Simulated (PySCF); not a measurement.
# Structure from NMR data

An unknown has the formula C$_{9}$H$_{15}$B. Its calculated NMR data are:

1H NMR (300 MHz, computed): δ 2.52 (m, 3H), 1.62 (m, 6H), 1.46 (m, 3H), 1.32 (m, 3H).

13C{1H} NMR (computed): δ 47.2 (CH), 41.4 (CH2), 41.1 (CH2).

Averaged over atoms made equivalent by symmetry, fast rotation or ring inversion, isolated molecule, one conformer, non-relativistic. Structure optimised with PBE0-D3(BJ)/def2-SVP; shielding tensors at CAM-B3LYP/pcSseg-1 (GIAO); PySCF 2.14.

Scale: 1H (31.33 ppm), 13C (182.45 ppm) vs TMS (reference shieldings calculated alike).

Propose a structure and justify it.

Answers


1. 3 carbon signals for 9 carbons: some carbons are equivalent by symmetry or fast rotation.
2. Carbon types of the structure: 3 × CH, 6 × CH2, which accounts for all hydrogens.
3. δC 47.2: sp3 CH in a ring; aliphatic region, no heteroatom directly attached.
4. δC 41.4: sp3 CH2 bonded to B.
5. δC 41.1: sp3 CH2 in a ring; saturated and bonded to C and H only.
6. δH 2.52: hydrogen on an sp3 CH in a ring.
7. δH 1.62: hydrogen on an sp3 CH2 bonded to B.
8. δH 1.46, 1.32: hydrogen on an sp3 CH2 in a ring; far from electronegative atoms and π systems.

Structure: SMILES C1B2C[C@H]3C[C@@H]1C[C@@H](C2)C3.

The shifts were computed for this structure.

A carbon bonded to boron is broadened by the quadrupolar boron nucleus and is often missing from a measured spectrum. Shifts are as computed, not scaled to solution data. Of 1211 compounds with measured shifts, 218 miss one by over three times the rms of a fit or turn the order of signals round; such compounds aren't used in these exercises. No couplings were computed; multiplicities are counted from neighbouring protons, with m where these are inequivalent, close in shift, in a saturated or five-membered ring or joined by F or P, and br s for small geminal =CH2 splittings.

Timing: the CAM-B3LYP/pcSseg-1 NMR shielding run behind this (25 atoms in its input) needed 87 s (wall time) on one thread of Arm Neoverse V1, with a peak memory of 1.4 GiB. The host was shared, so the time is rough.
